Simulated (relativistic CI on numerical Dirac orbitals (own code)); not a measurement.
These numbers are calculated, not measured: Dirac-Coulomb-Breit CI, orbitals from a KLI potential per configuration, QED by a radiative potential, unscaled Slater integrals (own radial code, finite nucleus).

CI space (outside the closed core [Ne]): 3s²3p⁶3d⁶, 3s²3p⁵3d⁷, 3s²3p⁴3d⁸, 3s3p⁶3d⁷, 3p⁶3d⁸, 3s3p⁵3d⁸, 3s²3p⁶3d⁵4s, 3s²3p⁶3d⁵4p, 3s²3p⁴3d⁷4s, 3s²3p⁶3d⁵4d, 3s²3p⁵3d⁶4s, 3s²3p⁴3d⁷4p, 3s²3p⁶3d⁵4f, 3s²3p⁴3d⁷4d, 3s²3p⁵3d⁶4p, 3s²3p⁶3d⁴4s², 3s3p⁵3d⁷4s, 3s²3p⁵3d⁶4d, 3s3p⁶3d⁶4s, 3s²3p⁶3d⁵5s, 3s²3p⁵3d⁵4s², 3p⁶3d⁷4s, 3p⁶3d⁷4d, 3s3p⁶3d⁵4s². Levels of other configurations are missing.

At this charge energies of transitions that change n are usually good to better than 1 %, and those within a shell (Δn = 0) to a few per cent.

Outline of the computed level scheme of Es LXXVI. Lowest level of each configuration: 3s²3p⁶3d⁶ ³F4 at 0.000 eV; 3s²3p⁵3d⁷ ⁵G°6 at 747.505 eV.

Some strong electric-dipole decays among the lowest 45 levels: 3s²3p⁵3d⁷ ³D°3 → 3s²3p⁶3d⁶ ³F4 (6.8e+12 s⁻¹); 3s²3p⁵3d⁷ ³F°4 → 3s²3p⁶3d⁶ ³F4 (5.5e+12 s⁻¹); 3s²3p⁵3d⁷ ³P°1 → 3s²3p⁶3d⁶ ³P2 (4.6e+12 s⁻¹); 3s²3p⁵3d⁷ ³P°2 → 3s²3p⁶3d⁶ ³P2 (3.0e+12 s⁻¹); 3s²3p⁵3d⁷ ³P°1 → 3s²3p⁶3d⁶ ³P0 (2.8e+12 s⁻¹); 3s²3p⁵3d⁷ ¹P°1 → 3s²3p⁶3d⁶ ³P2 (2.4e+12 s⁻¹); 3s²3p⁵3d⁷ ³D°3 → 3s²3p⁶3d⁶ ³P2 (1.7e+12 s⁻¹); 3s²3p⁵3d⁷ ³G°5 → 3s²3p⁶3d⁶ ³F4 (9.7e+11 s⁻¹).

LS names give the leading component of a level, which can be under half, so a name can repeat, a term be missing and a line seem to break the LS rules.

The calculation behind this needed 17 s (wall time) on one thread (processor not recorded).
